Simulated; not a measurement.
Total energies of Al(SMe2)Cl3 (C₂H₆AlCl₃S) from the program at B3LYP-D4/def2-TZVP, gas phase (1 Eh = 27.2114 eV = 2625.5 kJ/mol). The reference geometry is relaxed at PBE-D4/def2-SVP.

| state | geometry | energy (Eh) |
| --- | --- | --- |
| charge 0 singlet | reference | -2101.50066 |
| charge 1 doublet | reference | -2101.12605 |
| free Al atom (doublet) | – | -242.38757 |
| free S atom (triplet) | – | -398.13237 |
| free C atom (triplet) | – | -37.85948 |
| free H atom (doublet) | – | -0.50215 |
| free Cl atom (doublet) | – | -460.16697 |

B3LYP takes the VWN-RPA correlation.

Work out the vertical ionisation energy to the doublet.

E(charge 1 doublet) − E(charge 0 singlet) = -2101.12605 − (-2101.50066) = 0.37461 Eh = 10.19 eV. For comparison, −ε of the highest occupied level is 8.27 eV at this level, 1.92 eV less.

What is the binding energy per atom against free atoms?

Atoms: 1 × (-242.38757) + 1 × (-398.13237) + 2 × (-37.85948) + 6 × (-0.50215) + 3 × (-460.16697) = -2099.75271 Eh. Binding: -2099.75271 − (-2101.50066) = 1.74795 Eh = 47.56 eV, or 3.66 eV for each of 13 atoms (no zero-point energy, no counterpoise term).

Timing: of two timed runs behind this (B3LYP-D4/def2-TZVP single point; inputs of 13 atoms), the shorter needed 6 s of wall time and the longer 11 s, on one NVIDIA H100 GPU, with 2 threads of AMD EPYC 7R13. The hosts and some GPUs were shared, so the times are rough. The program was a development build.
